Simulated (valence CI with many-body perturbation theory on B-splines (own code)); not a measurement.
## At12+: E2, M1 decay

Computed by configuration interaction combined with many-body perturbation theory (CI+MBPT): five valence electrons over a frozen Dirac-Fock core [Xe] 4f14, radial functions for each j: 7 s, 7 p, 8 d, 6 f, 4 g, 1 h, with the one-electron correlation potential Σ1 (screened to all orders), the two-electron term Σ2, the three-electron term Σ3, Breit, model QED; selected single and double excitations, second order for the rest, scaled by the run's own slope (own B-spline code, finite nucleus).

No measured levels were compared; by estimate terms of the open shell hold to 2 to 4 % of their energy, and close levels can change places. Among the levels kept, up to 970 cm⁻¹ of a level comes from second order outside the variational space, and about a tenth of that is noise between levels of different J, which matters for small intervals. Excitations out of the core, of the other parity, are not computed and may begin above about 56.7 eV (a cautious bound); beyond it only levels of the ground parity were kept, without lifetimes.

Lines 51 to 100 of 120 in falling wavelength, among levels below 456990 cm⁻¹, chosen from the decays that carry over 1 % of a level's rate. Wavelengths and rates use the calculated energies, so an error of 2000 cm⁻¹ moves a line at 2609 Å by 5.2 % and its rate by three times that or more. Electric multipoles are in the length gauge, E1 and E2 with the static RPA response of the core. S is in atomic units (e²a₀⁴ for E2 and M2, e²a₀⁶ for E3), for M1 in squared Bohr magnetons. Weak lines are less certain than strong ones. Lines between different terms over intervals too small for the method are left out, as are lines whose strength nearly cancels.

Levels are named by their leading jj configuration (3d3/2^4 stands for four electrons in 3d with j = 3/2), which in mixed levels can hold well under half, so a name can repeat and another be missing. Letters in brackets count levels of one name in rising energy.

```csv
λ vac (Å),Upper,Lower,Type,A (s⁻¹),S (a.u.)
2609,(5d3/2 5d5/2^4) J=7/2 [a],(5d3/2^2 5d5/2^3) J=5/2 [b],M1,4.48e+02,2.36e+00
2597,(5d3/2^2 5d5/2^3) J=9/2 [a],(5d3/2^3 5d5/2^2) J=7/2 [a],M1,3.35e+02,2.18e+00
2549,(5d3/2^2 5d5/2^3) J=5/2 [c],(5d3/2^3 5d5/2^2) J=7/2 [b],M1,3.53e+02,1.30e+00
2513,(5d3/2 5d5/2^4) J=5/2 [a],(5d3/2^2 5d5/2^3) J=7/2 [a],M1,6.82e+02,2.41e+00
2493,(5d3/2^2 5d5/2^3) J=13/2,(5d3/2^3 5d5/2^2) J=11/2,M1,1.44e+02,1.16e+00
2465,(5d3/2^2 5d5/2^3) J=7/2 [c],(5d3/2^2 5d5/2^3) J=5/2 [a],M1,4.36e+01,1.94e-01
2455,(5d3/2^2 5d5/2^3) J=9/2 [c],(5d3/2^2 5d5/2^3) J=11/2,M1,3.67e+01,2.01e-01
2397,(5d3/2^2 5d5/2^3) J=3/2 [a],(5d3/2^3 5d5/2^2) J=3/2 [a],M1,1.04e+03,2.13e+00
2360,(5d3/2^2 5d5/2^3) J=5/2 [a],(5d3/2^3 5d5/2^2) J=5/2 [a],M1,1.54e+03,4.50e+00
2357,(5d3/2^3 5d5/2^2) J=7/2 [a],(5d3/2^4 5d5/2) J=5/2,M1,3.27e+02,1.27e+00
2303,(5d3/2 5d5/2^4) J=3/2 [a],(5d3/2^2 5d5/2^3) J=5/2 [b],M1,4.62e+02,8.37e-01
2273,(5d3/2^3 5d5/2^2) J=3/2 [a],(5d3/2^4 5d5/2) J=5/2,M1,1.25e+03,2.18e+00
2267,(5d3/2^2 5d5/2^3) J=5/2 [b],(5d3/2^3 5d5/2^2) J=3/2 [a],M1,1.64e+02,4.25e-01
2246,(5d3/2 5d5/2^4) J=11/2,(5d3/2^2 5d5/2^3) J=13/2,M1,3.30e+02,1.67e+00
2197,(5d3/2 5d5/2^4) J=7/2 [a],(5d3/2^2 5d5/2^3) J=9/2 [a],M1,9.77e+02,3.07e+00
2189,(5d3/2^2 5d5/2^3) J=5/2 [b],(5d3/2^3 5d5/2^2) J=7/2 [a],M1,3.02e+02,7.05e-01
2183,(5d3/2 5d5/2^4) J=3/2 [a],(5d3/2^2 5d5/2^3) J=3/2 [a],M1,1.23e+03,1.90e+00
2139,(5d3/2^2 5d5/2^3) J=9/2 [b],(5d3/2^3 5d5/2^2) J=9/2,M1,9.92e+02,3.60e+00
2132,(5d3/2 5d5/2^4) J=5/2 [a],(5d3/2^2 5d5/2^3) J=5/2 [a],M1,2.30e+03,4.96e+00
2122,(5d3/2^2 5d5/2^3) J=7/2 [b],(5d3/2^3 5d5/2^2) J=5/2 [b],M1,1.61e+01,4.56e-02
2070,(5d3/2^2 5d5/2^3) J=7/2 [c],(5d3/2^3 5d5/2^2) J=7/2 [b],M1,3.91e+02,1.03e+00
2053,(5d3/2^2 5d5/2^3) J=7/2 [b],(5d3/2^3 5d5/2^2) J=9/2,M1,2.36e+02,6.07e-01
2048,(5d3/2^3 5d5/2^2) J=3/2 [b],(5d3/2^3 5d5/2^2) J=5/2 [a],M1,8.81e+01,1.12e-01
2023,(5d3/2 5d5/2^4) J=3/2 [a],(5d3/2^2 5d5/2^3) J=1/2 [a],M1,1.18e+03,1.45e+00
2021,(5d3/2^2 5d5/2^3) J=7/2 [a],(5d3/2^3 5d5/2^2) J=5/2 [a],M1,1.55e+02,3.80e-01
2014,(5d3/2 5d5/2^4) J=11/2,(5d3/2^2 5d5/2^3) J=9/2 [a],M1,4.12e+02,1.50e+00
2010,(5d3/2 5d5/2^4) J=5/2 [b],(5d3/2^2 5d5/2^3) J=5/2 [b],M1,5.43e+02,9.80e-01
2001,(5d3/2^3 5d5/2^2) J=9/2,(5d3/2^4 5d5/2) J=5/2,E2,3.19e-01,9.15e-02
1992,(5d3/2^2 5d5/2^3) J=3/2 [b],(5d3/2^3 5d5/2^2) J=1/2,M1,1.39e+02,1.63e-01
1971,(5d3/2 5d5/2^4) J=7/2 [a],(5d3/2^2 5d5/2^3) J=7/2 [a],M1,8.39e+02,1.91e+00
1969,(5d3/2^2 5d5/2^3) J=9/2 [b],(5d3/2^3 5d5/2^2) J=11/2,M1,3.41e+02,9.65e-01
1909,(5d3/2 5d5/2^4) J=11/2,(5d3/2^2 5d5/2^3) J=11/2,M1,1.52e+03,4.70e+00
1885,(5d3/2^2 5d5/2^3) J=3/2 [b],(5d3/2^3 5d5/2^2) J=5/2 [b],M1,1.28e+02,1.27e-01
1842,(5d3/2^2 5d5/2^3) J=9/2 [b],(5d3/2^3 5d5/2^2) J=7/2 [a],M1,3.39e+02,7.86e-01
1838,(5d3/2^3 5d5/2^2) J=1/2,(5d3/2^4 5d5/2) J=5/2,E2,5.78e-01,2.16e-02
1836,(5d3/2^2 5d5/2^3) J=1/2 [b],(5d3/2^3 5d5/2^2) J=1/2,M1,4.70e+02,2.15e-01
1831,(5d3/2 5d5/2^4) J=5/2 [a],(5d3/2^3 5d5/2^2) J=7/2 [b],M1,7.68e+01,1.05e-01
1782,(5d3/2^2 5d5/2^3) J=5/2 [c],(5d3/2^3 5d5/2^2) J=3/2 [a],M1,2.53e+02,3.18e-01
1778,(5d3/2^2 5d5/2^3) J=7/2 [b],(5d3/2^3 5d5/2^2) J=7/2 [a],M1,1.39e+01,2.31e-02
1735,(5d3/2^2 5d5/2^3) J=7/2 [c],(5d3/2^3 5d5/2^2) J=5/2 [b],M1,1.95e+02,3.02e-01
1734,(5d3/2^2 5d5/2^3) J=5/2 [c],(5d3/2^3 5d5/2^2) J=7/2 [a],M1,7.61e+02,8.82e-01
1729,(5d3/2 5d5/2^4) J=7/2 [a],(5d3/2^2 5d5/2^3) J=5/2 [a],M1,1.04e+02,1.59e-01
1723,(5d3/2^2 5d5/2^3) J=9/2 [c],(5d3/2^3 5d5/2^2) J=7/2 [b],M1,4.05e+02,7.68e-01
1689,(5d3/2^2 5d5/2^3) J=7/2 [c],(5d3/2^3 5d5/2^2) J=9/2,M1,4.55e+02,6.50e-01
1681,(5d3/2^2 5d5/2^3) J=3/2 [a],(5d3/2^3 5d5/2^2) J=5/2 [a],M1,8.48e+02,5.98e-01
1650,(5d3/2^2 5d5/2^3) J=3/2 [b],(5d3/2^3 5d5/2^2) J=3/2 [a],M1,2.58e+02,1.72e-01
1643,(5d3/2^3 5d5/2^2) J=7/2 [b],(5d3/2^4 5d5/2) J=5/2,M1,4.83e+01,6.36e-02
1592,(5d3/2 5d5/2^4) J=5/2 [b],(5d3/2^3 5d5/2^2) J=3/2 [b],M1,3.37e+02,3.02e-01
1589,(5d3/2 5d5/2^4) J=3/2 [a],(5d3/2^2 5d5/2^3) J=5/2 [a],M1,2.89e+02,1.72e-01
1564,(5d3/2 5d5/2^4) J=5/2 [a],(5d3/2^3 5d5/2^2) J=5/2 [b],M1,6.53e+02,5.55e-01
```

Run time: the run behind this took 26 min of wall time on one thread of Intel Xeon at 2.3 GHz. The host was shared with other jobs.
